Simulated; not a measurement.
Exchange energies: the exact (Fock) value of the Kohn-Sham orbitals and density-functional approximations, in hartree. Species: Ce4+ [Xe]; Rn [Rn]. Calculated with a radial shooting solver on a logarithmic mesh with Libxc functionals: non-relativistic Kohn-Sham, PBE, spin-polarised, spherical densities, point nucleus. Every spin shell is full or empty, so the densities are truly spherical. Functionals are evaluated on that one density, not self-consistently.

functional      Ce4+        Rn
exact       -198.574  -387.363
LDA          -189.44   -372.95
PBE          -197.74   -385.89
PW86         -198.07   -385.61
WC           -196.97   -384.88
AM05         -190.03   -373.65
SOGGA        -194.26   -380.42
G96          -199.31   -389.02
SCAN         -198.83   -387.42
MS2          -197.34   -384.63
TASK         -194.26   -380.42

Run times: of two timed runs behind this, the shorter needed 0.24 s of wall time and the longer 0.32 s, on one thread (processor not recorded).
